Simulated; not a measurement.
Consider the substitution at a C–Ge bond: `N=[C]([SiH3])[GeH3]` + H–F → `N=C(F)[SiH3]` + GeH₄.

Isolated molecules relaxed with PBE0-D4/def2-TZVP; ΔE leaves out vibrations. CCSD(T)/CBS is the MP2 limit (def2-TZVPP, def2-QZVPP) plus CCSD(T) − MP2 in def2-TZVPP, frozen cores. This one scheme is used for every species. Functionals use def2-TZVPP. B3LYP here is the variant with VWN-RPA as its local correlation; programs differ in this. For Ge outer-core shells are correlated without core-valence functions, which leaves a few kJ/mol of doubt a bond. Scalar relativity is left out up to krypton. Each species was taken in one conformer, which may not be the lowest.

```
             level  ΔE (kJ/mol)  difference from CCSD(T)/CBS
            PBE-D4         -1.2                        -19.5
         r2SCAN-D4         -8.1                        -26.4
           ωB97X-V         -6.9                        -25.2
           ωB97M-V         -2.9                        -21.2
            B2PLYP         -1.0                        -19.3
               PBE         -7.9                        -26.2
            r2SCAN         -9.9                        -28.2
              PBE0         -4.2                        -22.5
             B3LYP        -11.3                        -29.6
     HF/def2-TZVPP        -16.0                        -34.3
SCS-MP2/def2-TZVPP         13.4                         -4.9
CCSD(T)/def2-TZVPP         12.9                         -5.4
     HF/def2-QZVPP        -16.9                        -35.2
SCS-MP2/def2-QZVPP         16.2                         -2.1
     MP2/CBS(def2)         26.3                          8.0
    CCSD/CBS(def2)         15.8                         -2.5
       CCSD(T)/CBS         18.3                            0
```

Largest T1 diagnostic among the species: 0.014.

The D4 term adds +10.8 kJ/mol with B3LYP and +6.0 kJ/mol with PBE0; it sums over pairs of atoms, weighted by their polarisabilities, and B3LYP, whose exchange is more repulsive, gets the larger term. From PBE to PBE0 (25 % exact exchange), in def2-TZVPP and without D4, ΔE moves by +3.7 kJ/mol. In def2-TZVPP, CCSD(T) changes the Hartree–Fock value by +29.0 kJ/mol (the triples alone add +2.6 kJ/mol) and MP2 changes it by +36.9 kJ/mol.

CCSD(T)/CBS has its own doubt, a few kJ/mol and more with outer-core shells, so smaller differences from it don't rank the levels.

Wall times of runs on species here (2 to 11 atoms): PBE-D4/def2-TZVPP single point (4 runs), 0.2 to 2.9 s each on 2 to 4 threads; B97M-V/def2-TZVPP single point (3 runs), 0.45 to 6.5 s each on 2 threads; wB97X-V/def2-TZVPP single point (4 runs), 0.4 to 9.5 s each on 2 to 4 threads; PBE0-D4/def2-TZVP relaxation (4 runs), 0.76 s to 2.7 min each on 2 to 4 threads; CCSD(T)/def2-QZVPP single point (2 runs), 0.75 to 33 s each on 2 threads; CCSD(T)/def2-TZVPP single point (4 runs), 0.25 s to 1.9 min each on 2 to 4 threads. They ran on Arm Neoverse V2 or Intel Xeon Platinum 8259CL (where recorded). Some hosts were shared with other jobs. The program was a development build.
